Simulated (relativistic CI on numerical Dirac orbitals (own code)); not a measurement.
Sensitivity of the levels of Ac LI to α and to the nuclear radius

Computed by Dirac-Coulomb-Breit CI, KLI orbitals optimised for each configuration, derivatives by finite differences, unscaled Slater integrals, QED left out (own radial code, finite nucleus).

Configuration list (outside the closed core [Ar] 3d10): 4s2 4p6 4d3, 4s2 4p6 4d2 4f, 4s2 4p5 4d4, 4s2 4p6 4d 4f2, 4s 4p6 4d4, 4p6 4d5, 4s2 4p6 4d2 5s, 4s2 4p6 4d 4f 5s. Levels of other configurations are missing.

With x = (α/α₀)² − 1 an excitation energy changes as ω = ω₀ + qx; K = 2q/ω₀ is the relative enhancement. Terms are leading LS components, so labels can repeat. The field-shift factor is F = δν/δ⟨r²⟩ for the transition from the lowest level.

Lowest level 4s2 4p6 4d3 4F_3/2.

```
              Level  ω₀ (cm⁻¹)   q (cm⁻¹)  F (GHz/fm²)
 4s2 4p6 4d3 4F_5/2     361538     409100         25.5
 4s2 4p6 4d3 4P_3/2     384813     406300         24.8
 4s2 4p6 4d3 4P_1/2     408022     407800         24.1
 4s2 4p6 4d3 2G_7/2     408380     411400         25.7
 4s2 4p6 4d3 2H_9/2     409314     405600         26.6
 4s2 4p6 4d3 2D_5/2     506848     419400         25.7
 4s2 4p6 4d3 4F_7/2     760379     815300         50.9
 4s2 4p6 4d3 4F_9/2     783933     818300           52
 4s2 4p6 4d3 4P_3/2     798063     818700         49.3
 4s2 4p6 4d3 2P_1/2     811556     819300         49.8
 4s2 4p6 4d3 4P_5/2     814909     813000         47.9
4s2 4p6 4d3 2H_11/2     826675     815600         53.3
 4s2 4p6 4d3 2F_5/2     856578     824400           49
 4s2 4p6 4d3 2F_7/2     859071     815600         50.1
 4s2 4p6 4d3 2D_3/2     939904     825500         51.8
 4s2 4p6 4d3 2G_9/2    1180656  1.227e+06         76.4
 4s2 4p6 4d3 2P_3/2    1232844  1.227e+06         74.3
 4s2 4p6 4d3 2D_5/2    1274532  1.224e+06         76.1
4s2 4p5 4d4 4P°_3/2    1751473     122400         42.9
4s2 4p5 4d4 4D°_5/2    2075832     530700         67.6
4s2 4p5 4d4 4P°_1/2    2114635     531600         64.9
4s2 4p5 4d4 4D°_7/2    2121279     533000         68.5
4s2 4p5 4d4 2D°_3/2    2123457     524100         67.6
```

At this charge energies of transitions that change n are usually good to better than 1 %, and those within a shell (Δn = 0) to a few per cent.

Question: Which transition from the lowest level has the largest |K|?

Answer: 4s2 4p6 4d3 4F_5/2 at 361538 cm⁻¹, K = 2.26.
